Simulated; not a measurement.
Initial-state core-level shifts of neutral lawrencium when its valence configuration changes from [Rn] 5f14 7s2 7p1. Method: Dirac Kohn-Sham, PBE, spin-unpolarised, spherical densities, finite nucleus; open shells are shared between the two j in proportion to 2j + 1; Fermi nuclear charge, rms radius 5.95 fm (estimated from 0.836 A^(1/3) + 0.57 fm); computed with a radial shooting solver on a logarithmic mesh with Libxc functionals. Shifts are changes of the shell-averaged eigenvalues in eV (positive: less bound); the change of the density at the nucleus, which sets a Mossbauer isomer shift, is in e/bohr^3, on a base of 1.574e+07.

valence                    3s       4p       5s       5p  density at nucleus
5f13 7s2 7p2           -9.826   -9.761   -9.646   -9.510                +554
5f14 6d1 7s1 7p1       +0.764   +0.765   +0.774   +0.782                -460
5f14 7s1 7p2           -1.752   -1.754   -1.756   -1.757                -386
5f13 6d1 7s2 7p1       -6.830   -6.767   -6.649   -6.505                +401
5f14 7s1.5 7p1.5       -0.895   -0.896   -0.897   -0.898                -186
5f12 7s2 7p3          -20.234  -20.055  -19.744  -19.427               +1162
5f12 6d2 7s2 7p1      -13.839  -13.677  -13.376  -13.051                +813
5f12 6d1 7s1 7p3      -18.577  -18.411  -18.106  -17.784                +440
5f14 6d0.5 7s1.5 7p1   +0.412   +0.412   +0.417   +0.421                -235

Run times: 10 timed runs behind this needed 0.27 to 0.33 s of wall time each (median 0.3 s), on one thread (processor not recorded).
